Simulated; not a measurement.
Rn III, 84 electrons, occupied as [Hg] 6p4.

Method: Dirac Kohn-Sham, PBE, spin-unpolarised, spherical densities, finite nucleus; open shells fill j = l - 1/2 first; Fermi nuclear charge, rms radius 5.6915 fm; computed with a radial shooting solver on a logarithmic mesh with Libxc functionals.

Energy parts (eV):
| part | energy |
|---|---|
| total | -642485.21 |
| kinetic | 761078.20 |
| electron-nucleus | -1635155.51 |
| Hartree | 243120.10 |
| exchange-correlation | -11528.00 |

Orbitals (lengths in bohr, moments of r in powers of bohr; r(max) is where P^2 peaks):
1s1/2: occ. 2; eigenvalue (eV) -98374.67; <1/r> 109.2; <r^2> 0.0003154; <r> 0.01505; r(max) 0.009126; small-component weight 1.09e-01
2s1/2: occ. 2; eigenvalue (eV) -17913.56; <1/r> 27.24; <r^2> 0.004698; <r> 0.06253; r(max) 0.05366; small-component weight 2.53e-02
2p1/2: occ. 2; eigenvalue (eV) -17245.56; <1/r> 27.20; <r^2> 0.003278; <r> 0.05103; r(max) 0.03889; small-component weight 2.55e-02
2p3/2: occ. 4; eigenvalue (eV) -14495.12; <1/r> 21.08; <r^2> 0.004452; <r> 0.06045; r(max) 0.04708; small-component weight 2.21e-02
3s1/2: occ. 2; eigenvalue (eV) -4407.213; <1/r> 9.968; <r^2> 0.03039; <r> 0.1626; r(max) 0.1511; small-component weight 8.60e-03
3p1/2: occ. 2; eigenvalue (eV) -4101.913; <1/r> 9.882; <r^2> 0.02747; <r> 0.1532; r(max) 0.1403; small-component weight 8.56e-03
3p3/2: occ. 4; eigenvalue (eV) -3479.851; <1/r> 8.274; <r^2> 0.03371; <r> 0.1703; r(max) 0.1568; small-component weight 7.57e-03
3d3/2: occ. 4; eigenvalue (eV) -2980.692; <1/r> 8.175; <r^2> 0.02553; <r> 0.1475; r(max) 0.1212; small-component weight 7.46e-03
3d5/2: occ. 6; eigenvalue (eV) -2850.439; <1/r> 7.830; <r^2> 0.02721; <r> 0.1526; r(max) 0.1257; small-component weight 7.20e-03
4s1/2: occ. 2; eigenvalue (eV) -1065.158; <1/r> 4.253; <r^2> 0.1436; <r> 0.3565; r(max) 0.3381; small-component weight 3.03e-03
4p1/2: occ. 2; eigenvalue (eV) -930.1617; <1/r> 4.145; <r^2> 0.1446; <r> 0.3563; r(max) 0.3347; small-component weight 2.93e-03
4p3/2: occ. 4; eigenvalue (eV) -773.8064; <1/r> 3.590; <r^2> 0.1742; <r> 0.3915; r(max) 0.3674; small-component weight 2.55e-03
4d3/2: occ. 4; eigenvalue (eV) -554.4765; <1/r> 3.400; <r^2> 0.1776; <r> 0.3924; r(max) 0.3569; small-component weight 2.34e-03
4d5/2: occ. 6; eigenvalue (eV) -525.3416; <1/r> 3.279; <r^2> 0.1875; <r> 0.4033; r(max) 0.3666; small-component weight 2.25e-03
4f5/2: occ. 6; eigenvalue (eV) -239.0737; <1/r> 2.975; <r^2> 0.1937; <r> 0.4044; r(max) 0.3187; small-component weight 1.90e-03
4f7/2: occ. 8; eigenvalue (eV) -232.0322; <1/r> 2.929; <r^2> 0.1992; <r> 0.4101; r(max) 0.3230; small-component weight 1.86e-03
5s1/2: occ. 2; eigenvalue (eV) -219.9052; <1/r> 1.821; <r^2> 0.6631; <r> 0.7698; r(max) 0.7210; small-component weight 8.82e-04
5p1/2: occ. 2; eigenvalue (eV) -170.9378; <1/r> 1.705; <r^2> 0.7404; <r> 0.8114; r(max) 0.7491; small-component weight 7.93e-04
5p3/2: occ. 4; eigenvalue (eV) -138.2534; <1/r> 1.502; <r^2> 0.9013; <r> 0.8953; r(max) 0.8228; small-component weight 6.69e-04
5d3/2: occ. 4; eigenvalue (eV) -67.8952; <1/r> 1.251; <r^2> 1.273; <r> 1.055; r(max) 0.9204; small-component weight 4.83e-04
5d5/2: occ. 6; eigenvalue (eV) -63.4588; <1/r> 1.206; <r^2> 1.357; <r> 1.089; r(max) 0.9471; small-component weight 4.56e-04
6s1/2: occ. 2; eigenvalue (eV) -39.9576; <1/r> 0.7194; <r^2> 3.680; <r> 1.814; r(max) 1.634; small-component weight 1.79e-04
6p1/2: occ. 2; eigenvalue (eV) -27.8290; <1/r> 0.6191; <r^2> 4.880; <r> 2.083; r(max) 1.836; small-component weight 1.34e-04
6p3/2: occ. 2; eigenvalue (eV) -23.4862; <1/r> 0.5460; <r^2> 6.086; <r> 2.327; r(max) 2.050; small-component weight 1.08e-04

The highest occupied level is 6p3/2 at -23.486 eV. Summed over all electrons, <r^2> = 55.35 bohr^2, which gives a Langevin (diamagnetic) susceptibility term of -43.8 x 10^-6 cm^3/mol.

Time and hardware: the run behind this needed 0.09 s on one thread (processor not recorded).
